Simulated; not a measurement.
Cf25+, configuration [Xe] 4f14 5d5. Calculated with a radial shooting solver on a logarithmic mesh with Libxc functionals: scalar-relativistic Kohn-Sham, LDA (Slater exchange, Perdew-Wang correlation), spin-polarised, spherical densities, finite nucleus; open shells are filled with parallel spins first (spin-orbit coupling, left out, can overturn this in heavy ions); Fermi nuclear charge, rms radius 5.84 fm (estimated from 0.836 A^(1/3) + 0.57 fm).

X-ray form factor f0, the Fourier transform of the density (f0(0) = 73):

| sin(theta)/lambda (1/angstrom) | f0 (electrons) |
|---|---|
| 0.05 | 72.816 |
| 0.1 | 72.271 |
| 0.15 | 71.380 |
| 0.2 | 70.170 |
| 0.25 | 68.673 |
| 0.3 | 66.932 |
| 0.4 | 62.893 |
| 0.5 | 58.422 |
| 0.6 | 53.855 |
| 0.8 | 45.382 |
| 1 | 38.464 |
| 1.25 | 31.850 |
| 1.5 | 26.743 |
| 2 | 19.450 |

Cost: the calculation behind this needed 0.27 s on one thread (processor not recorded).
